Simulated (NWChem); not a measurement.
|  | SMILES | formula | geometry optimised at |
|---|---|---|---|
| A | [Ba]([SH])[Br] | BaHSBr | PBE0/def2-SVP |
| B | [Y]([Cl])([Br])[Cl] | YBrCl2 | PBE0/def2-SVP |
| C | [Cl][Ga]([Cl])[Br] | GaBrCl2 | PBE0/def2-SVP |
| D | [Cl][La]([Cl])[Br] | LaBrCl2 | PBE0/def2-SVP |

**Question.** Rank by static isotropic polarisability, lowest first, as NWChem gives it at PBE0/def2-SVPD; def2 core potentials past Kr. Flexible species stand in one conformer each, which need not be the lowest.

**Answer.** C (75.5 bohr³), B (87.4 bohr³), A (94.3 bohr³), D (97.1 bohr³)
